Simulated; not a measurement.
Species: [W(NH3)4]2+ (charge 2, multiplicity 1).

Q: Give a relaxed geometry from PBE-D3(BJ)/def2-SVP.

A: This is not unique; one that fits is the end point of this relaxation (other conformers can exist).
Z-matrix (Å, degrees):
```
W
N 1 2.1686
H 2 1.0355 1 112.86
H 2 1.0425 3 104.01 1 125.04
H 2 1.0425 3 104.02 4 110.06
N 1 2.1688 2 86.21 3 179.81
H 6 1.0354 1 112.86 2 179.83
H 6 1.0425 7 104.02 1 125.04
H 6 1.0425 7 104.03 8 110.07
N 1 2.1689 2 122.44 3 53.86
H 10 1.0354 1 112.87 2 53.89
H 10 1.0425 11 104.01 1 125.06
H 10 1.0425 11 104.01 12 110.03
N 1 2.1689 2 122.01 3 -53.83
H 14 1.0354 1 112.87 2 -53.87
H 14 1.0425 15 104.01 1 125.04
H 14 1.0425 15 104.03 16 110.05
```
